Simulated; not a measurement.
Reaction (formal exchange of groups at a C–O bond): `C#COC=O` + `[F][GeH]([F])[Cl]` → `C#[C][Ge]([F])([F])[Cl]` + `O=CO`

Gas-phase electronic energies from the program, PBE0-D4/def2-TZVP geometries. CCSD(T)/CBS adds triple-zeta CCSD(T) − MP2 to the extrapolated MP2 energy (def2 sets, frozen cores). This one scheme is used for every species. Functionals use def2-TZVPP. B3LYP here is the variant with VWN-RPA as its local correlation; programs differ in this. HSE06 is defined as in plane-wave codes. For Ge outer-core shells are correlated without core-valence functions, which leaves a few kJ/mol of doubt a bond. Scalar relativity is left out up to krypton. One conformer a species, not always the lowest.

`C#COC=O`:

Cartesian coordinates in Å:
```
C -0.737 -1.571 0.839
C -0.536 -0.438 0.519
O -0.376 0.824 0.217
C 0.617 1.151 -0.681
O 1.341 0.379 -1.204
H -0.906 -2.584 1.116
H 0.596 2.239 -0.805
```

`[F][GeH]([F])[Cl]`:

Cartesian coordinates in Å:
```
F -1.554 0.234 0.650
Ge 0.016 -0.105 0.055
F -0.223 -0.703 -1.533
Cl 1.059 1.722 -0.093
H 0.702 -1.149 0.922
```

`C#[C][Ge]([F])([F])[Cl]`:

Cartesian coordinates in Å:
```
C -1.299 1.297 0.944
C -0.558 0.518 0.405
Ge 0.606 -0.669 -0.441
F -0.258 -1.694 -1.502
F 1.333 -1.708 0.706
Cl 2.134 0.273 -1.536
H -1.959 1.984 1.424
```

`O=CO`:

```xyz
5

O    -0.209   -1.114   -0.706
C     0.261   -0.090   -0.313
O    -0.211    0.633    0.705
H     1.150    0.401   -0.735
H    -0.990    0.170    1.049
```

| level | ΔE (kJ/mol) | difference from CCSD(T)/CBS |
| --- | --- | --- |
| BLYP-D4 | -116.0 | 22.0 |
| B97M-V | -123.9 | 14.1 |
| B3LYP-D4 | -121.4 | 16.6 |
| r2SCANh-D4 | -125.8 | 12.2 |
| BHLYP-D4 | -129.6 | 8.4 |
| ωB97M-V | -129.1 | 8.9 |
| B2PLYP | -129.7 | 8.3 |
| HSE06 | -120.9 | 17.1 |
| BHLYP | -126.0 | 12.0 |
| RPA@PBE/def2-TZVPP | -139.5 | -1.5 |
| MP2/def2-SVP | -129.8 | 8.2 |
| MP2/def2-TZVPP | -145.5 | -7.5 |
| CCSD/def2-TZVPP | -140.9 | -2.9 |
| SCS-MP2/def2-QZVPP | -140.7 | -2.7 |
| HF/CBS(def2) | -132.9 | 5.1 |
| CCSD/CBS(def2) | -137.9 | 0.1 |
| CCSD(T)/CBS | -138.0 | 0 |

Largest T1 diagnostic among the species: 0.016.

At CCSD(T), def2-SVP lies +13.5 kJ/mol from the extrapolated value and def2-TZVPP −3.0 kJ/mol. In def2-TZVPP, CCSD(T) changes the Hartree–Fock value by −6.1 kJ/mol (the triples alone add −0.1 kJ/mol) and MP2 changes it by −10.6 kJ/mol. From r2SCAN to r2SCAN0 (25 % exact exchange), in def2-TZVPP and without D4, ΔE moves by −3.8 kJ/mol.

CCSD(T)/CBS has its own doubt, a few kJ/mol and more with outer-core shells, so smaller differences from it don't rank the levels.

Wall times of runs on species here (5 to 7 atoms): BLYP-D4/def2-TZVPP single point (4 runs), 1.2 to 4.1 s each on 2 to 4 threads; BHLYP-D4/def2-TZVPP single point (4 runs), 1.6 to 4.2 s each on 2 to 4 threads; r2SCANh-D4/def2-TZVPP single point (4 runs), 2.1 to 8.1 s each on 2 to 4 threads; wB97M-V/def2-TZVPP single point (4 runs), 4.5 to 12 s each on 2 to 4 threads; PBE0-D4/def2-TZVP relaxation (4 runs), 11 to 49 s each on 2 to 4 threads; CCSD(T)/def2-QZVPP single point (2 runs), 11 s to 8 min each on 2 threads, plus one NVIDIA H100 GPU for one of the runs. They ran on AMD EPYC or Arm Neoverse V1 (where recorded). Some hosts and some GPUs were shared, so the times are rough. The program was a development build.
